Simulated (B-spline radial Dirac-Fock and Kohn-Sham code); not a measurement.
**Auger decay of the 3p1/2 hole in Md²⁺**

System: the Md²⁺ ion, [Rn] 5f13, inside a Watson sphere of charge -2 and radius 1.6 Å (a model of the Madelung potential; inside it an electron's potential energy is raised by 18.0 eV).

The computed values come from an atomic code on a B-spline grid: one-electron (LDA, Dirac) transition rates at Dirac-Fock energies. Kinetic energies are configuration averages from the vacuum level; the two-hole energies are estimated from single-hole states.

```
transition  kinetic energy (eV)  width (meV)  share (%)
   M2-M4N1                31.27          841        5.0
   M2-M4N2                234.7          861        5.2
   M2-M3N4                285.9          203        1.2
   M2-M3N5                358.1          338        2.0
   M2-M5N2                506.9          967        5.8
   M2-M4N3                638.5          415        2.5
   M2-M3N6                    –          460        2.8
   M2-M3N7                    –          350        2.1
   M2-M4N4                957.4          274        1.6
   M2-M4N5               1027.1          555        3.3
   M2-M4N6                    –         2670       16.0
   M2-M4N7                    –         4250       25.4
   M2-M4O1               1613.5          217        1.3
   M2-M4O2               1700.0          183        1.1
   M2-M5N6                    –          169        1.0
   M2-M4O5               1948.2          121        0.7
   M2-M5O2               1972.6          152        0.9
   M2-M4O6               2092.2          225        1.3
   M2-M4O7               2094.5          366        2.2
   M2-N2N3               3713.5          163        1.0
   M2-N2N4               4036.8          169        1.0
   M2-N2N5               4101.2          258        1.5
   M2-N2N7                    –          171        1.0
   M2-N6N7                    –          178        1.1
```

A dash stands for an energy that rests on an unreliable hole state.

Coster-Kronig rates are the weakest part of this model and often come out 1.5 to 2.5 times too large. The listed channels hold 87 % of the non-radiative rate. Summed by principal shells, of 16.7 eV in all: MMN 76.3 %, MMO 11.1 %, MNN 8.5 %, MNO 2.8 %, MMP 0.8 %, MNP 0.3 %.
